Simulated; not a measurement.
`C[CH2][In]([OH])[OH]`. Total charge 0; spin multiplicity 1. In takes the def2 core potential.

Cartesian coordinates in Å:
```
C 0.376 -1.707 -0.897
C -0.746 -0.940 -0.205
In -0.154 0.990 0.501
O 0.650 1.323 2.294
O -0.310 2.666 -0.568
H 0.022 -2.685 -1.237
H 1.223 -1.885 -0.230
H 0.753 -1.178 -1.775
H -1.120 -1.489 0.662
H -1.588 -0.781 -0.881
H 0.878 2.242 2.450
H 0.017 3.445 -0.113
```

(1) List the harmonic frequencies (cm⁻¹, unscaled) at PBE0-D4/def2-TZVP. (An estimate is asked.)

Answers

(1) Computed: 19i, 84, 98, 145, 230, 244, 248, 325, 497, 580, 593, 662, 738, 804, 964, 978, 1041, 1210, 1261, 1410, 1457, 1494, 1499, 3040, 3076, 3105, 3113, 3138, 3894, 3895.

Wall times of runs on this molecule (12 atoms): PBE0-D4/def2-TZVP relaxation, 33 s; PBE0-D4/def2-TZVP vibrational analysis, 3.6 min. They ran on 4 threads of Arm Neoverse V1. The hosts were shared, and the program was a development build.
